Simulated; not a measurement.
Reaction (ligand exchange at the Al–C bond): `CO[CH](C)[AlH2]` + `C[SiH](O)F` → `C[SiH](F)[O][AlH2]` + `CCOC`

Computed with an electronic-structure code on PBE0-D4/def2-TZVP structures; ΔE is electronic, products minus reactants. CCSD(T)/CBS adds triple-zeta CCSD(T) − MP2 to the extrapolated MP2 energy (def2 sets, frozen cores). DFT in def2-TZVPP. B3LYP here is the variant with VWN-RPA as its local correlation; programs differ in this. One conformer a species, not always the lowest.

```tsv
level	ΔE (eV)	difference from CCSD(T)/CBS
r2SCAN-D4	-2.09	0.02
PBE0-D4	-2.00	0.11
B3LYP-D4	-2.11	0.00
ωB97X-V	-2.09	0.02
PBE	-1.93	0.18
r2SCAN	-2.09	0.02
B3LYP	-2.16	-0.05
SCS-MP2/def2-TZVPP	-2.19	-0.08
CCSD/def2-TZVPP	-2.17	-0.06
CCSD(T)/def2-TZVPP	-2.12	-0.01
HF/def2-QZVPP	-2.44	-0.33
MP2/def2-QZVPP	-2.15	-0.04
SCS-MP2/def2-QZVPP	-2.19	-0.08
HF/CBS(def2)	-2.44	-0.33
MP2/CBS(def2)	-2.13	-0.02
CCSD/CBS(def2)	-2.16	-0.05
CCSD(T)/CBS	-2.11	0
```

Largest T1 diagnostic among the species: 0.012.

From PBE to PBE0 (25 % exact exchange), in def2-TZVPP and without D4, ΔE moves by −0.09 eV. In def2-TZVPP, CCSD(T) changes the Hartree–Fock value by +0.29 eV (the triples alone add +0.05 eV) and MP2 changes it by +0.27 eV. The D4 term adds +0.05 eV with B3LYP and +0.02 eV with PBE0; it sums over pairs of atoms, weighted by their polarisabilities, and B3LYP, whose exchange is more repulsive, gets the larger term.

CCSD(T)/CBS has its own doubt, a few kJ/mol and more with outer-core shells, so smaller differences from it don't rank the levels.

Wall-clock times of runs on species here (9 to 14 atoms): PBE0-D4/def2-TZVPP single point (4 runs), 2 to 4.3 s each; r2SCAN-D4/def2-TZVPP single point (4 runs), 2.7 to 6.5 s each; PBE0-D4/def2-TZVP relaxation (4 runs), 22 to 79 s each; PBE0-D4/def2-TZVP vibrational analysis (3 runs), 1.8 to 5.2 min each. They ran on 2 to 4 threads of Arm Neoverse V2 or Intel Xeon Platinum 8581C (where recorded). Some hosts were shared with other jobs. The program was a development build.
